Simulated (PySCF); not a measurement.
An unknown is described by computed data only.

Elements present: C, F, H and O. Monoisotopic mass: 235.9884 u.

* 13C NMR: chemical shifts (computed TMS as zero) by class: 129.7 (3 C), 79.2 (1 C) ppm [GIAO PBE0/pcSseg-1]
* Rotational structure: rotational constants A, B, C: 0.821, 0.815, 0.588 GHz [GFN2-xTB]
* 1H NMR: chemical shifts (computed TMS as zero) by class: 3.02 (1 H) ppm [GIAO PBE0/pcSseg-1]
* Dipole: 1.66 D [PBE0/pcSseg-1]
* NMR, other nuclei: isotropic shieldings of nuclei other than C and H, by class: 296 (1 O), 258 (9 F) ppm [GIAO PBE0/pcSseg-1]

Electronic properties: PySCF, gas phase, density fitting. Levels stand in brackets. Isolated species at its GFN2-xTB geometry (one conformer only). NMR values are class means; diastereotopic atoms form classes of their own.

Q: Which formula fits the mass and the elements?

A: C4HF9O (calculated 235.9884). No other formula that holds each of these elements comes within 0.0003 u with a fitting electron parity and a possible valence count.

Q: Give a SMILES that accounts for the data.

A: Numbering: `[OH:1][C:2]([C:3]([F:4])([F:5])[F:6])([C:7]([F:8])([F:9])[F:10])[C:11]([F:12])([F:13])[F:14]`. Its formula, C4HF9O, gives 0 degrees of unsaturation, so no ring and no π bond. 4 carbons fall into 2 classes; from least to most shielded: CF3 carbon [C3/C7/C11] (129.7 ppm, 3 C), carbinol carbon (C–OH) [C2] (79.2 ppm). The one hydrogen (3.02 ppm): hydroxyl hydrogen. The other shieldings belong to: 296 ppm, alcohol oxygen [O1]; 258 ppm, fluorine of a CF3 group [F4/F5/F6/F8/F9/F10/F12/F13/F14]. By its constants the optimised geometry is a nearly oblate symmetric top. Structure: (CF3)3COH, `OC(C(F)(F)F)(C(F)(F)F)C(F)(F)F`. The assignments are read from this structure; whether some other isomer fits the data as well wasn't checked.

Conformer computed: `[OH:1][C:2]([C:3]([F:4])([F:5])[F:6])([C:7]([F:8])([F:9])[F:10])[C:11]([F:12])([F:13])[F:14]`: O1–C2–C3–F4 178°, O1–C2–C7–F8 -176°, O1–C2–C11–F12 -179°, H–O1–C2–C3 -61°.

The PBE0/pcSseg-1 NMR shielding run behind this (15 atoms in its input) needed 56 s of wall time on one thread (processor not recorded).
